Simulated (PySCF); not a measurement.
Species: CH8AsGa.
Z-matrix (Å and degrees, PBE0-D3(BJ)/def2-SVP geometry), rows numbered from 1:
```
C 
As  1  1.9453
Ga  2  2.5901  1  114.55
H   1  1.0972  2  111.89  3  -179.36
H   1  1.0984  2  108.17  3    59.37
H   1  1.0984  2  108.24  3   -58.06
H   2  1.5129  1  100.66  3   129.92
H   2  1.5130  1  100.58  3  -130.61
H   3  1.5810  2   95.75  1   -57.41
H   3  1.5811  2   95.56  1    61.27
H   3  1.5763  2  100.01  1  -178.15
```

The closed-shell ground state was solved at several levels (PySCF, density fitting, gas phase). The calculation is non-relativistic and has no spin–orbit coupling, an omission that weighs most on arsenic and gallium.

| level | basis functions | HOMO (eV) | LUMO (eV) | gap (eV) | dipole (D) |
| --- | --- | --- | --- | --- | --- |
| CAM-B3LYP/def2-SVPD | 160 | -9.12 | 0.38 | 9.50 | 4.42 |
| B3LYP/pcJ-1 (pcSseg-1 on As, pcSseg-1 on Ga) | 189 | -7.64 | -0.50 | 7.14 | 4.45 |
| PBE0/pcSseg-1 | 139 | -7.83 | -0.25 | 7.58 | 4.54 |

**Question.** Estimate the row for B97-2/pcSseg-2, a basis of 274 functions; the other rows only guide the guess.

**Answer.** HOMO -7.53 eV, LUMO -0.48 eV, gap 7.05 eV, dipole 4.42 D.

**Question.** Over all these levels, which gives the widest orbital gap and which the narrowest?

**Answer.** CAM-B3LYP/def2-SVPD (range-separated hybrid) has the widest, 9.50 eV, and B97-2/pcSseg-2 (global hybrid, 21 % exact exchange) the narrowest, 7.05 eV. Functional and basis both differ between the two, so the spread mixes both effects.

**Question.** How far do the dipole and the HOMO energy spread over the levels?

**Answer.** The dipole runs from 4.42 to 4.54 D (mean 4.46 D) and the HOMO from -9.12 to -7.53 eV.

Cost: 4 timed runs behind this (inputs of 11 atoms) took 12 to 68 s of wall time each, on one thread (processor not recorded). Of these: PBE0/pcSseg-1 NMR shielding, 12 s; B97-2/pcSseg-2 NMR shielding, 31 s; TDDFT CAM-B3LYP/def2-SVPD, 68 s. This isn't a like-for-like benchmark.
